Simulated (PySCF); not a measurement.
Isomers of C5H4BrNO. Theory: PBE0-D3(BJ)/def2-SVP geometry optimisation, gas phase in PySCF. Energies are electronic, without zero-point or thermal terms, for one conformer each. No frequencies were run at this level. Point groups hold within 0.08 Å.

Question: Order them by energy at this level, lowest first, and give relative energies in kcal/mol.
A. `[CH2:1]=[CH:2][O:3]/[CH:4]=[C:5](\[Br:6])[C:7]#[N:8]` with C1–C2–O3–C4 179°, C2–O3–C4–C5 180°
B. `[O-][n+]1cccc(Br)c1` (3-bromopyridine 1-oxide)

Answer: B (0.0), A (15.2).

As drawn, the lower has an N–O linkage, which the higher lacks.

| SMILES | E (Eh) | E rel (kcal/mol) | dipole (D) | point group | A, B, C (MHz) |
| --- | --- | --- | --- | --- | --- |
| [O-][n+]1cccc(Br)c1 | -2895.80212 | 0.0 | 3.25 | Cs | 3504, 784.5, 641.0 |
| C=CO/C=C(\Br)C#N | -2895.77782 | 15.2 | 4.96 | – | 2019, 817.4, 581.9 |

Of two timed runs behind this (PBE0-D3(BJ)/def2-SVP geometry optimisation; inputs of 12 atoms), the shorter took 53 s of wall time and the longer 1.7 min, on one thread of Arm Neoverse N1 or Arm Neoverse V1. The hosts were shared with other jobs, which can slow a run.
